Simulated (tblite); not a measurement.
C5H9BNP.
Structure used (GFN2-xTB), in Å, numbered top down from 1:
```xyz
17
C5H9BNP angstrom
P     -2.1052    0.9455   -0.3098
B     -1.6013   -0.8973   -0.6816
C     -0.0957   -0.6491   -0.2042
C      1.0251   -1.4724   -0.1252
C      2.2207   -0.9573    0.3381
C      2.2833    0.3787    0.7204
C      1.1378    1.1423    0.6192
N     -0.0026    0.6359    0.1716
H     -1.6281    2.0162   -1.0307
H     -2.1607    1.4733    0.9599
H     -3.4698    1.2157   -0.5998
H     -2.2432   -1.6231    0.0062
H     -1.7403   -1.1101   -1.8423
H      0.9469   -2.5058   -0.4266
H      3.1006   -1.5814    0.4064
H      3.2004    0.8130    1.0868
H      1.1250    2.1880    0.9015
```

Computed values, GFN2-xTB/tblite, gas phase, harmonic and unscaled. This tight-binding method is rough: wavenumbers can miss measured ones by several per cent, in bad cases by 10 to 20. Modes of hydrogen on boron and phosphorus can be 10 to 20 % off. One conformer, not necessarily the lowest.

Harmonic wavenumbers (cm⁻¹): 96.2, 154.9, 180.5, 316.2, 349.0, 359.0, 391.4, 507.9, 562.7, 572.2, 614.6, 641.5, 651.3, 741.2, 770.2, 771.8, 878.8, 898.8, 915.3, 937.9, 939.6, 1005.0, 1038.4, 1089.1, 1117.6, 1127.8, 1163.9, 1166.7, 1179.7, 1190.2, 1241.1, 1294.1, 1410.1, 1426.9, 1547.4, 1588.9, 2122.7, 2406.7, 2430.0, 2462.6, 2469.9, 3047.4, 3069.8, 3094.6, 3097.3.

A = 4099, B = 1256, C = 977.5 MHz; mass 125.057 u (most abundant isotopes); point group Cs, symmetry number 1.

Task: Zero-point energy?

Result: ½Σν̃ = 27519 cm⁻¹ = 329.21 kJ/mol.

Task: Entropy at 500 K, 1 bar (ideal gas, RRHO, classical rotation)?

Result: Translation 179.82, rotation 125.89, vibration 150.89: S = 456.6 J/(mol K).

Task: And Cp and H(500 K) − H(0)?

Result: Cp = 219.65 J/(mol K), of which vibrations give 186.40 (their classical limit is 45 R = 374.2); H(500 K) − H(0) = 60.51 kJ/mol without the zero-point energy, 43.88 from vibrations.

Task: Blend soft modes into free rotors: weight 1/[1 + (100 cm⁻¹/ν̃)⁴] for the oscillator and the rest for a rotor with moment μB/(μ + B), μ = h/(8π²ν), B = 10⁻⁴⁴ kg m². What vibrational entropy results?

Result: 147.74 J/(mol K) in place of 150.89, which changes −T·S at 500 K by +1.58 kJ/mol.

Task: Which modes carry the vibrational entropy at 500 K?

Result: 96.2 cm⁻¹: 19.02; 154.9 cm⁻¹: 15.10; 180.5 cm⁻¹: 13.85; 316.2 cm⁻¹: 9.38; 349.0 cm⁻¹: 8.62; 359.0 cm⁻¹: 8.40 J/(mol K); the other 39 give 76.51 together.

Task: How do the functions run with temperature in this model?

Result: 
| T (K) | S (J/(mol K)) | Cp (J/(mol K)) | H − H(0) (kJ/mol) | G − H(0) (kJ/mol) | ln q(vib) |
| --- | --- | --- | --- | --- | --- |
| 100 | 265.4 | 57.2 | 4.23 | -22.32 | 0.51 |
| 200 | 316.7 | 96.8 | 11.84 | -51.49 | 1.86 |
| 300 | 364.5 | 142.5 | 23.81 | -85.56 | 3.57 |
| 800 | 576.5 | 289.1 | 137.88 | -323.36 | 13.96 |
| 1000 | 644.3 | 317.4 | 198.70 | -445.59 | 18.05 |

q(vib) and H(0) count from the zero-point level.

Task: What must be added to the electronic energy to get the Gibbs energy at 500 K and 1 bar?

Result: ZPE + [H(500 K) − H(0)] − T·S = 329.21 + 60.51 − 228.30 = 161.42 kJ/mol.

Hindered rotation and anharmonicity are outside this model. Other conformers, if any are populated, would add a mixing term that is left out.

Cost: the GFN2-xTB harmonic vibrations run behind this (17 atoms in its input) took 0.51 s of wall time on one thread of Arm Neoverse V2. The host was shared, so the time is rough.
